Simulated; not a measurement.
Q: The mean radii <r> (bohr) of the occupied orbitals of an atom or ion are listed with their occupations. Calculated with a radial shooting solver on a logarithmic mesh with Libxc functionals: Dirac Kohn-Sham, LDA (Slater exchange, Perdew-Wang correlation), spin-unpolarised, spherical densities, finite nucleus; Fermi nuclear charge, rms radius of each element as measured or else 0.836 A^(1/3) + 0.57 fm.

| orbital | occ. | <r> |
|---|---|---|
| 1s1/2 | 2 | 0.01053 |
| 2s1/2 | 2 | 0.04310 |
| 2p1/2 | 2 | 0.03377 |
| 2p3/2 | 4 | 0.04635 |
| 3s1/2 | 2 | 0.1118 |
| 3p1/2 | 2 | 0.1034 |
| 3p3/2 | 4 | 0.1243 |
| 3d3/2 | 4 | 0.1058 |
| 3d5/2 | 6 | 0.1116 |

Name the element and its charge. Open shells, if any, fill j = l - 1/2 first.

A: Z = 108, hassium, charge +80: Hs80+ in [Ar] 3d10. The 1s radius gives Z: for a bare nucleus <r> = (2 gamma + 1)/(2Z) with gamma = sqrt(1 - (Z/c)^2), 0.01033 bohr for Z = 108, and screening makes it slightly larger (0.01053 here). The occupations add up to 28, and the charge is Z minus that.

The run behind this took 0.07 s of wall time on one thread (processor not recorded).
